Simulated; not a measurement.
Results of a calculation; reference values are marked as such.
Cf37+, 61 electrons, occupied as [Kr] 4d10 4f14 5s1. Level of theory: Dirac Kohn-Sham, relativistic LDA (MacDonald-Vosko exchange, VWN5 correlation), spin-unpolarised, spherical densities, finite nucleus; Fermi nuclear charge, rms radius 5.84 fm (estimated from 0.836 A^(1/3) + 0.57 fm) (a radial shooting solver on a logarithmic mesh with Libxc functionals).

Normalised radial functions P(r) = r R(r) (large component), r in bohr:

| r | 4d3/2 | 5s1/2 |
|---|---|---|
| 0.001429 | 0.0005 | 0.2541 |
| 0.002097 | 0.0012 | 0.3042 |
| 0.003079 | 0.0027 | 0.3467 |
| 0.004557 | 0.0066 | 0.3641 |
| 0.00669 | 0.0161 | 0.3271 |
| 0.009822 | 0.0393 | 0.2017 |
| 0.01442 | 0.0938 | -0.0331 |
| 0.02117 | 0.2141 | -0.3353 |
| 0.03108 | 0.4493 | -0.5345 |
| 0.04563 | 0.8203 | -0.3529 |
| 0.067 | 1.1877 | 0.2865 |
| 0.09836 | 1.1051 | 0.7557 |
| 0.1444 | 0.0840 | 0.0987 |
| 0.212 | -1.4492 | -1.0028 |
| 0.3138 | -1.9942 | -0.2740 |
| 0.4606 | -1.1262 | 1.4849 |
| 0.6763 | -0.2500 | 1.3200 |
| 0.9929 | -0.0154 | 0.2812 |
| 1.458 | -0.0001 | 0.0112 |

4d3/2: eigenvalue -2106.9 eV, 1 radial node at r = 0.148 bohr, <r> = 0.311 bohr, 90 % of the charge inside 0.458 bohr. 5s1/2: eigenvalue -1446.9 eV, 4 radial nodes at r = 0.0138, 0.0576, 0.149, 0.332 bohr, <r> = 0.539 bohr, 90 % of the charge inside 0.751 bohr.

Cost: the calculation behind this needed 0.12 s of wall time on one thread (processor not recorded).
